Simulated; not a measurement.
Coupled-cluster diagnostics for W(C6H5iPr)(CO)3 (C12H12O3W).

Geometry of the singlet (PBE-D4/def2-SVP):

```tsv
atom	x (Å)	y (Å)	z (Å)
C1	0.411	-0.585	0.018
C2	1.900	-0.302	0.145
C3	2.675	-1.634	0.105
C4	2.439	0.692	-0.888
C5	-0.323	-1.006	1.189
C6	-1.707	-1.313	1.105
C7	-2.389	-1.270	-0.158
C8	-1.671	-0.855	-1.310
C9	-0.270	-0.547	-1.234
C10	-2.041	2.240	-1.051
C11	-0.221	2.260	1.013
C12	-2.846	1.580	1.499
O13	-2.384	2.998	-1.873
O14	0.564	3.016	1.443
O15	-3.684	1.938	2.233
W16	-1.443	0.881	0.274
H17	2.043	0.146	1.152
H18	3.757	-1.461	0.275
H19	2.559	-2.127	-0.883
H20	2.316	-2.342	0.879
H21	2.416	0.274	-1.916
H22	3.496	0.938	-0.664
H23	1.858	1.636	-0.884
H24	0.189	-1.042	2.161
H25	-2.258	-1.592	2.014
H26	-3.459	-1.509	-0.221
H27	-2.189	-0.778	-2.277
H28	0.263	-0.236	-2.142
```

In the def2 sets W takes a core potential; there is no spin–orbit coupling. Correlated methods freeze 15 core orbitals; core or outer-core shells of W are correlated, in sets that lack core-valence functions. Another isomer (singlet) lies 0.36 eV lower at PBE0-D4/def2-TZVP; other spin states weren't run for this one.

Task: Estimate the CCSD(T) correlation energy, the shares of MP2 and (T), T1 and the reference's ⟨S²⟩ for: charge 0, singlet, own geometry in def2-SVP; and the rough time on 2 threads of AMD EPYC 7R13 on a shared host and a share (18 GiB) of an NVIDIA H100 80GB HBM3.

Result: 
```
                          state     basis  correlation (eV)  MP2 share (%)  (T) share (%)     T1  ⟨S²⟩ (pure)  wall time
charge 0, singlet, own geometry  def2-SVP           -73.610           96.1            4.8  0.018  0.00 (0.00)       25 s
```
Customary marks for T1 are 0.02 (closed shells), 0.045 (open shells) and about 0.05 (3d metals). T1 stays under 0.02 throughout.
